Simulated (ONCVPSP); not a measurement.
## Building the ONCV potential for francium (Fr) (PBEsol, scalar-relativistic).

ONCVPSP 4.0.1 was run on this input:

```
# ATOM AND REFERENCE CONFIGURATION
# atsym  z   nc   nv     iexc    psfile
  Fr 87.00   15    1  -116133      upf
#
#   n    l    f
    1    0    2.00
    2    0    2.00
    2    1    6.00
    3    0    2.00
    3    1    6.00
    3    2   10.00
    4    0    2.00
    4    1    6.00
    4    2   10.00
    4    3   14.00
    5    0    2.00
    5    1    6.00
    5    2   10.00
    6    0    2.00
    6    1    6.00
    7    0    1.00
#
# PSEUDOPOTENTIAL AND OPTIMIZATION
# lmax
    2
#
#   l,   rc,      ep,       ncon, nbas, qcut
    0    4.00    0.00    4    9    1.60
    1    3.85    0.03    3    8    2.40
    2    3.30    0.15    4    7    3.20
#
# LOCAL POTENTIAL
# lloc, lpopt,  rc(5),   dvloc0
    4    5    2.50    0.00
#
# VANDERBILT-KLEINMAN-BYLANDER PROJECTORs
# l, nproj, debl
    0    2    1.00
    1    2    1.70
    2    1    2.30
#
# MODEL CORE CHARGE
# icmod, fcfact, rcfact
    3    5.00    1.55
#
# LOG DERIVATIVE ANALYSIS
# epsh1, epsh2, depsh
   -2.00    5.00    0.02
#
# OUTPUT GRID
# rlmax, drl
    6.00    0.01
#
# TEST CONFIGURATIONS
# ncnf
    2
# nvcnf
#   n    l    f
    1
    7    0    0.50
#
    2
    7    0    0.00
    7    1    1.00
#
```

Command:

```bash
oncvpsp.x < Fr.dat > Fr.out
```

The program printed (shortened: citation, most of the input echo, consistency checks and plot data are left out):

```
ONCVPSP  (Optimized Norm-Conservinng Vanderbilt PSeudopotential)
scalar-relativistic version 4.0.1

#   n    l    f        energy (Ha)
    1    0    2.00    -3.7258929E+03
    2    0    2.00    -6.8161316E+02
    2    1    6.00    -5.7597133E+02
    3    0    2.00    -1.6812709E+02
    3    1    6.00    -1.3837012E+02
    3    2   10.00    -1.1037925E+02
    4    0    2.00    -4.0662511E+01
    4    1    6.00    -3.0927027E+01
    4    2   10.00    -2.0402502E+01
    4    3   14.00    -8.9750435E+00
    5    0    2.00    -8.1506278E+00
    5    1    6.00    -5.2736654E+00
    5    2   10.00    -2.1173089E+00
    6    0    2.00    -1.0485650E+00
    6    1    6.00    -4.4997080E-01
    7    0    1.00    -7.9745428E-02

Reference configufation results
  iterations    26
  all-electron total energy (Ha)   -2.42524199D+04

Begin loop to  construct optimized pseudo wave functions
and semi-local pseudopoentials for all angular momenta

   Wellstate for l =  0  n =  9
     eigenvalue =   0.9203
     asymptotic potential =   1.4203
     half-point radius =  7.4015

Calculating optimized projector #   1

 for l=   0

    Fraction of norm inside rc  0.229285
    Optimizing pswf for qcut=   1.60 a_B^-1,  ecut=   1.28 Ha
    Residual kinetic energy error=  1.77D-04 Ha
 ERROR pspot:  first pseudo wave function has node,          program will stop
 ERROR pspot: try changing psp parameters for this l
```

The run stopped because the optimised pseudo-wave of the first projector has a node, so the radial equation cannot be inverted for a potential.

The run took about 1.3 s on one core of a shared server CPU.
